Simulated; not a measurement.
The same redistribution along the group Mg, Zn, Cd.

Program: an electronic-structure code. Geometries: PBE0-D4/def2-TZVP. ΔE: electronic, gas phase. CCSD(T)/CBS adds triple-zeta CCSD(T) − MP2 to the extrapolated MP2 energy (def2 sets, frozen cores). DFT in def2-TZVPP. Elements past krypton have def2 core potentials. For Cd, Mg outer-core shells are correlated without core-valence functions, which leaves a few kJ/mol of doubt a bond. Scalar relativity is left out up to krypton. One conformer a species, not always the lowest. Close contacts that the SMILES don't draw, and that count in the energies: Cl···B 2.30 Å in `CBC(C)Cl`.

```
                                                 reaction  CCSD(T)/CBS(def2) (kcal/mol)
`C[O][Mg][Cl]` + `CBC(C)N` → `C[O][Mg][NH2]` + `CBC(C)Cl`                          27.5
`C[O][Zn][Cl]` + `CBC(C)N` → `C[O][Zn][NH2]` + `CBC(C)Cl`                             ?
`C[O][Cd][Cl]` + `CBC(C)N` → `C[O][Cd][NH2]` + `CBC(C)Cl`                          23.9
```

Fill in the missing values. (Best estimate.)

The program gave: `C[O][Zn][Cl]` + `CBC(C)N` → `C[O][Zn][NH2]` + `CBC(C)Cl`: +21.2 kcal/mol.

Largest T1 diagnostic: 0.016, for `C[O][Zn][NH2]`.

Wall times of runs on species here (7 to 15 atoms): PBE0-D4/def2-TZVPP single point (8 runs), 0.8 to 5.5 s each; CCSD(T)/def2-TZVPP single point (6 runs), 12 s to 15 min each. They ran on 4 threads of various AMD EPYC, Arm Neoverse and Intel Xeon processors (where recorded). Some hosts were shared, so the times are rough. The program was a development build.
